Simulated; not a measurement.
(F)3Sn-S-SiH3 (SiSnH₃SF₃). Total charge 0; singlet. Geometry relaxed at PBE-D4/def2-SVP.

Cartesian coordinates in Å:
```
Sn 1.629 0.391 0.183
F 1.151 -1.494 0.330
F 3.027 0.519 -1.154
F 2.505 0.872 1.845
S -0.408 1.544 -0.309
Si -1.734 -0.213 -0.228
H -1.395 -1.199 -1.302
H -1.711 -0.845 1.129
H -3.065 0.424 -0.494
```

In the def2 sets Sn takes a core potential; there is no spin–orbit coupling.

Task: Estimate the harmonic wavenumbers at RKS PBE-D4/def2-SVP (unscaled). Is this a minimum?

Result: 25, 91, 105, 135, 154, 167, 170, 185, 354, 457, 594, 596, 614, 631, 635, 879, 897, 904, 2185, 2205, 2215 cm⁻¹. Yes, no mode is imaginary beyond noise. Zero-point energy 84.9 kJ/mol. It took 63 s on 2 threads of AMD EPYC 7R13 on a shared host.
